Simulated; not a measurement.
Reactions of CH8FNSi2, SMILES `NC(F)([SiH3])[SiH3]`.

Computed with an electronic-structure code on PBE0-D4/def2-TZVP structures; ΔE is electronic, products minus reactants. CCSD(T)/CBS is the MP2 limit (def2-TZVPP, def2-QZVPP) plus CCSD(T) − MP2 in def2-TZVPP, frozen cores. This one scheme is used for every species. DFT in def2-TZVPP. def2 core potentials past Kr. For Ge, Sb outer-core shells are correlated without core-valence functions, which leaves a few kJ/mol of doubt a bond. Scalar relativity is left out up to krypton. One conformer a species, not always the lowest.

| reaction | B2PLYP (eV) | ωB97X-V (eV) | PBE0-D4 (eV) | CCSD(T)/CBS(def2) (eV) |
| --- | --- | --- | --- | --- |
| `NC(F)([SiH3])[SiH3]` + `N=CS` → `N=C([SiH3])S` + `NC(F)[SiH3]` | -0.13 | -0.07 | -0.09 | -0.12 |
| `NC(F)([SiH3])[SiH3]` + `OC(F)[SiH3]` → `FC([SiH3])O[SiH3]` + `NC(F)[SiH3]` | -1.11 | -1.04 | -0.95 | -1.05 |
| `NC(F)([SiH3])[SiH3]` + `[OH][Ge][OH]` → `[OH][Ge][O][SiH3]` + `NC(F)[SiH3]` | -1.37 | -1.29 | -1.22 | -1.31 |
| `NC(F)([SiH3])[SiH3]` + `O=CB(F)F` → `O=CB(F)[SiH3]` + `NC(F)(F)[SiH3]` | 2.21 | 2.10 | 2.11 | 2.21 |
| `NC(F)([SiH3])[SiH3]` + `[CH3][Al]([F])[SH]` → `[CH3][Al]([F])[S][SiH3]` + `NC(F)[SiH3]` | -0.83 | -0.81 | -0.85 | -0.83 |
| `NC(F)([SiH3])[SiH3]` + CH₄ → `CC(F)([SiH3])[SiH3]` + NH₃ | 0.05 | 0.04 | 0.04 | -0.03 |
| `NC(F)([SiH3])[SiH3]` + `[OH][GeH2][SH]` → `[SiH3][O][GeH2][SH]` + `NC(F)[SiH3]` | -1.28 | -1.22 | -1.15 | -1.24 |
| `NC(F)([SiH3])[SiH3]` + `[NH2][SbH2]` → `[SiH3][NH][SbH2]` + `NC(F)[SiH3]` | -0.82 | -0.77 | -0.73 | -0.80 |
| `NC(F)([SiH3])[SiH3]` + `C#N` → `N#CC(N)(F)[SiH3]` + SiH₄ | 0.00 | 0.02 | 0.01 | 0.09 |

Largest T1 diagnostic: 0.015, for `O=CB(F)[SiH3]`.

Wall times of runs on species here (3 to 14 atoms): PBE0-D4/def2-TZVPP single point (23 runs), 0.25 to 6 s each; CCSD(T)/def2-TZVPP single point (23 runs), 0.55 s to 12 min each. They ran on 2 to 4 threads of various AMD EPYC, Arm Neoverse and Intel Xeon processors (where recorded). Some hosts were shared, and the program was a development build.
